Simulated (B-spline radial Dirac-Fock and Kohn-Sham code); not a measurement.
## The M4-N45N45 Auger spectrum of Es²⁺

System: Es²⁺, configuration 1s2 2s2 2p6 3s2 3p6 3d10 4s2 4p6 4d10 4f14 5s2 5p6 5d10 5f11 6s2 6p6.

These are calculated numbers from a radial atomic solver; the model is multi-electron Dirac-Fock with separately optimised hole states, Breit and Lamb-shift corrections added in first order. The two-hole levels come from diagonalising the Coulomb interaction among the jj configurations; intensities are independent-particle Coulomb rates. Kinetic energies are from the vacuum level. Correlation and solid-state effects are left out. Open outer shells are spectators and are not coupled to the holes.

```tsv
kinetic energy (eV)	J	leading jj holes (weight)	leading LS term (weight)	intensity (%)
2482.9	0	N4N4 (1.00)	³P0 (0.53)	8.4
2496.1	2	N4N4 (1.00)	³F2 (0.63)	25.7
2553.9	4	N4N5 (1.00)	¹G4 (0.84)	28.7
2554.8	1	N4N5 (1.00)	³P1 (1.00)	8.9
2557.0	2	N4N5 (1.00)	³P2 (0.51)	13.2
2562.3	3	N4N5 (1.00)	³F3 (1.00)	14.3
2608.5	0	N5N5 (1.00)	¹S0 (0.53)	0.1
2619.5	2	N5N5 (1.00)	¹D2 (0.49)	0.4
2624.2	4	N5N5 (1.00)	³F4 (0.84)	0.1
```

The strongest line, by its leading LS label ¹G4, lies at 2553.9 eV. The mean weight of the leading component is 1.00 in jj and 0.71 in LS coupling, so jj labels describe these levels better.
